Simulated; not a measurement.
A set of 12 reactions (isomerisation), with CCSD(T)/CBS values in kJ/mol:

```
                                         reaction      ΔE
                      `C=N[SiH2]N` → `N[SiH]1CN1`    46.4
                    `C[C@H]1C[C@@H]1S` → `C=CSCC`   -21.3
                   `C[SiH]1C=N1` → `[SiH3]C1=NC1`    99.7
       `C#C[SiH2][GeH3]` → `C1=[CH][GeH2][SiH2]1`   -51.6
           `C[SiH](N)[SiH2]N` → `CN[SiH2][SiH2]N`    86.3
  `[NH2][GeH]1[O][AlH]1` → `[OH][GeH]1[NH][AlH]1`    28.4
`C[S][Al]([F])[SiH3]` → `[CH3][Al]([F])[S][SiH3]`  -121.2
    `C=C[CH2][GeH2][F]` → `F[C@H]1C[C@@H]1[GeH3]`   176.3
                            `CB(C)CO` → `BC(O)CC`    82.3
                 `CB[SiH](O)Cl` → `CB(Cl)[SiH2]O`    10.9
                       `OC1(O)C=N1` → `NC(=O)C=O`  -199.1
                            `CBBOC` → `BC(B)(C)O`   154.0
```

Isolated molecules relaxed with PBE0-D4/def2-TZVP; ΔE leaves out vibrations. CBS: MP2 limit from def2 TZ/QZ plus the TZ coupled-cluster correction, frozen cores. DFT in def2-TZVPP. B3LYP here is the variant with VWN-RPA as its local correlation; programs differ in this. For Ge outer-core shells are correlated without core-valence functions, which leaves a few kJ/mol of doubt a bond. Scalar relativity is left out up to krypton. One conformer a species, not always the lowest. Close contacts that the SMILES don't draw, and that count in the energies: O···B 1.67 Å in `BC(O)CC`.

Task: Give the mean, mean absolute and largest difference (level minus CCSD(T)/CBS, kJ/mol) for: PBE-D4, r2SCAN-D4, PBE0-D4, B2PLYP, r2SCAN, PBE0, B3LYP, MP2/def2-TZVPP, SCS-MP2/def2-TZVPP, CCSD/def2-TZVPP, CCSD(T)/def2-TZVPP, MP2/def2-QZVPP, SCS-MP2/def2-QZVPP, CCSD/CBS(def2). (An estimate is asked.)

Result: The calculation gave: 
| level | mean | mean absolute | largest |
| --- | --- | --- | --- |
| PBE-D4 | -5.3 | 8.2 | -20.4 |
| r2SCAN-D4 | -2.8 | 5.0 | -14.6 |
| PBE0-D4 | -4.4 | 8.7 | -24.3 |
| B2PLYP | 0.7 | 5.8 | -21.1 |
| r2SCAN | -2.7 | 4.9 | -14.6 |
| PBE0 | -3.8 | 8.6 | -24.7 |
| B3LYP | 1.4 | 8.8 | -26.5 |
| MP2/def2-TZVPP | -1.8 | 4.8 | 11.4 |
| SCS-MP2/def2-TZVPP | -0.2 | 5.6 | -10.9 |
| CCSD/def2-TZVPP | 0.9 | 4.1 | 9.9 |
| CCSD(T)/def2-TZVPP | -0.6 | 3.1 | 5.8 |
| MP2/def2-QZVPP | -1.3 | 4.5 | -11.7 |
| SCS-MP2/def2-QZVPP | 0.4 | 4.7 | 9.7 |
| CCSD/CBS(def2) | 1.5 | 2.2 | 7.5 |

The largest T1 diagnostic in the set is 0.016, for `NC(=O)C=O` (customary mark 0.02).

CCSD(T)/CBS is a level of theory with its own doubt, and the functionals carry their triple-zeta basis error, so these figures describe this set and don't rank the functionals.

Wall times of runs on species here (8 to 15 atoms): PBE-D4/def2-TZVPP single point (24 runs), 1.5 to 12 s each on 2 to 4 threads, plus one NVIDIA H100 GPU for 3 of the runs; r2SCAN-D4/def2-TZVPP single point (24 runs), 2.5 to 14 s each on 2 to 4 threads, plus one NVIDIA H100 GPU for 3 of the runs; PBE0-D4/def2-TZVP relaxation (24 runs), 11 s to 1.7 min each on 2 to 4 threads, plus one NVIDIA H100 GPU for 3 of the runs; CCSD(T)/def2-TZVPP single point (24 runs), 4.1 s to 6.5 min each on 2 to 4 threads, plus one NVIDIA H100 GPU for 3 of the runs. They ran on various AMD EPYC, Arm Neoverse and Intel Xeon processors (where recorded). Some hosts and some GPUs were shared, so the times are rough. The program was a development build.
